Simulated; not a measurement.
`[SiH3][NH][AlH][BH]Cl` + `N=C=O` → `O=C=NBCl` + `[AlH2][NH][SiH3]`  (cleavage of the B–Al bond)

Computed with an electronic-structure code on PBE0-D4/def2-TZVP structures; ΔE is electronic, products minus reactants. CCSD(T)/CBS adds triple-zeta CCSD(T) − MP2 to the extrapolated MP2 energy (def2 sets, frozen cores). This one scheme is used for every species. Functionals use def2-TZVPP. Each species was taken in one conformer, which may not be the lowest.

Q: Is it downhill or uphill in electronic energy at CCSD(T)/CBS, and by how much? (Best estimate.)

A: The calculation gave: Downhill: ΔE = -31.8 kcal/mol.

Q: What do these levels give: revPBE-D4, r2SCAN0-D4, ωB97X-V, PBE, revPBE, r2SCAN, r2SCAN0, CAM-B3LYP, RPA@PBE/def2-TZVPP, CCSD/def2-SVP, CCSD(T)/def2-SVP, CCSD(T)/def2-TZVPP? (Estimate.)

A: the program gave: revPBE-D4 -31.4, r2SCAN0-D4 -33.7, ωB97X-V -32.6, PBE -31.6, revPBE -31.3, r2SCAN -33.6, r2SCAN0 -33.9, CAM-B3LYP -35.4, RPA@PBE/def2-TZVPP -31.3, CCSD/def2-SVP -37.0, CCSD(T)/def2-SVP -36.8, CCSD(T)/def2-TZVPP -32.4 kcal/mol.

Q: What do rigid-rotor, harmonic-oscillator terms from PBE0-D4/def2-TZVP frequencies (298.15 K, 1 bar) make of the CCSD(T)/CBS value? (Best estimate.)

A: Computed: ΔZPE = -0.4 kcal/mol, ΔH = -32.7 kcal/mol, ΔS = -2 J/(mol·K), ΔG = -32.6 kcal/mol. Modes under 50 cm⁻¹ make the entropy rough.

Largest T1 diagnostic among the species: 0.018.

The D4 term adds +0.8 kcal/mol with B3LYP and +0.5 kcal/mol with PBE0; it sums over pairs of atoms, weighted by their polarisabilities, and B3LYP, whose exchange is more repulsive, gets the larger term. In def2-TZVPP, CCSD(T) changes the Hartree–Fock value by +4.6 kcal/mol (the triples alone add +0.3 kcal/mol) and MP2 changes it by +2.2 kcal/mol. From PBE to PBE0 (25 % exact exchange), in def2-TZVPP and without D4, ΔE moves by −0.7 kcal/mol.

B3LYP here is the variant with VWN-RPA as its local correlation; programs differ in this.

Wall-clock times of runs on species here (4 to 11 atoms): revPBE-D4/def2-TZVPP single point (4 runs), 1 to 2.3 s each; PBE-D4/def2-TZVPP single point (4 runs), 1.2 to 2.9 s each; PBE0-D4/def2-TZVPP single point (4 runs), 1.1 to 3.6 s each; wB97X-V/def2-TZVPP single point (4 runs), 3.2 to 9 s each; CCSD(T)/def2-TZVPP single point (4 runs), 3.2 s to 2.3 min each; PBE0-D4/def2-TZVP vibrational analysis (4 runs), 16 s to 2.7 min each. They ran on 2 to 4 threads of Arm Neoverse V1 or Arm Neoverse V2 (where recorded). Some hosts were shared, so the times are rough. The program was a development build.
